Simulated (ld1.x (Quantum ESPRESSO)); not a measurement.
**Pseudopotential generation for Cm (Z = 96): RRKJ, PBEsol, fully relativistic.**

```json
{
  "Element": "curium (Cm)",
  "Generator": "ld1.x (Quantum ESPRESSO) 7.5",
  "Type": "norm-conserving RRKJ (Kleinman–Bylander form)",
  "Functional": "PBEsol",
  "Relativity": "fully relativistic",
  "Frozen core": "[Xe] 4f14 5d10",
  "Valence charge": "18",
  "Reference configuration": "5f6.5 6s2 6p6 6d1.5 7s2 7p0",
  "Partial waves": "6s (bound): rc 1.30 bohr; 6p (bound): rc 2.20 bohr; 6d (bound): rc 3.90 bohr; 5f (bound): rc 1.45 bohr",
  "Local potential": "all-electron potential smoothed inside 3.55 bohr (lloc = -2)",
  "Core correction": "none",
  "rho0": "0.005"
}
```

Open shells are filled in proportion to 2j + 1 (rel_dist='average').

Occupied shells without a wave of their own: 7s. They enter only through the test configuration that unscreens the potential.

Calculated quality:

- Configuration tests: 2 of 7 tests not solved or not reliable; not counted: 5f7 6s2 6p6 6d1 7s2 7p0 (solver errors, printed error -2493 eV); 5f7 6s2 6p6 6d1 7s0 7p0 (solver errors, printed error -2318 eV)

A Bessel basis up to 400 Ry misses an occupied level by 0.05 Ry, so cutoffs and ghosts were not judged. The potential misses its own reference levels by up to 1.4 eV, so it is not fit for use.

Generation and tests took about 8.5 s on one core of a shared server CPU.
